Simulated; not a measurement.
Reaction (formal exchange of groups at a C–Si bond): `C#C[SiH2][GaH2]` + acetone → `C#CCC(C)=O` + `[SiH3][GaH2]`

Calculated with an electronic-structure code (gas phase, PBE0-D4/def2-TZVP geometries, no zero-point term in ΔE). CCSD(T)/CBS adds triple-zeta CCSD(T) − MP2 to the extrapolated MP2 energy (def2 sets, frozen cores). Functionals use def2-TZVPP. For Ga outer-core shells are correlated without core-valence functions, which leaves a few kJ/mol of doubt a bond. Scalar relativity is left out up to krypton. One conformer a species, not always the lowest.

Task: Is it downhill or uphill in electronic energy at CCSD(T)/CBS, and by how much? (Estimate.)

Result: Computed: Uphill: ΔE = +62.2 kJ/mol.

Task: What do these levels give: PBE0-D4, r2SCANh-D4, BHLYP-D4, CAM-B3LYP, CCSD/def2-SVP, CCSD(T)/def2-SVP? (Best estimate.)

Result: The calculation gave: PBE0-D4 55.0, r2SCANh-D4 58.9, BHLYP-D4 60.9, CAM-B3LYP 57.6, CCSD/def2-SVP 48.1, CCSD(T)/def2-SVP 47.9 kJ/mol.

Largest T1 diagnostic among the species: 0.014.

At CCSD(T), def2-SVP lies −14.3 kJ/mol from the extrapolated value and def2-TZVPP −1.7 kJ/mol. Leaving LDA and LC-ωPBE aside and taking each functional with its dispersion term where it has one, the values, not all of them listed here, spread over 7.4 kJ/mol, from PBE-D4 to B2PLYP. LDA lies −11.4 kJ/mol from PBE without D4.

Wall-clock times of runs on species here (7 to 12 atoms): LC-wPBE/def2-TZVPP single point (3 runs), 1.4 to 4.3 s each; PBE0-D4/def2-TZVP vibrational analysis (4 runs), 41 s to 3.6 min each. They ran on 2 to 4 threads of Arm Neoverse V1 or Intel Xeon 6975P-C (where recorded). Some hosts were shared, and the program was a development build.
